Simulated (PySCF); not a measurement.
Input for PySCF:
```python
from pyscf import gto, scf, dft, tdscf

mol = gto.M(
    atom='''
Si   -0.94193951    0.72947217   -0.04036926
O    -2.14117844   -0.17663318   -0.62769316
N     0.49213093   -0.23986759   -0.03649958
C     1.59651689   -0.48434414    0.32268139
O     2.66992678   -0.80185165    0.61350949
H    -0.63565060    1.87403204   -0.89348039
H    -1.37160848    1.02342221    1.31437748
H    -2.05959219   -0.69704790   -1.42284926
''',
    basis='6-31g',
    verbose=4,
)

mf = dft.RKS(mol)
mf.xc = 'bhandhlyp'
mf.kernel()
td = mf.TDDFT()
td.nstates = 2
td.kernel()
td.analyze()
```

### Question
Predict the number of basis functions from PySCF with BHANDHLYP/6-31G, TDDFT.

### Answer
55

### Question
Give the dipole moment at the level BHANDHLYP/6-31G, TDDFT.

### Answer
2.05 D

### Question
What is the computed HOMO energy (BHANDHLYP/6-31G, TDDFT)?

### Answer
-9.79 eV

### Question
What nuclear repulsion energy does BHANDHLYP/6-31G, TDDFT give?

### Answer
206.1826 Eh
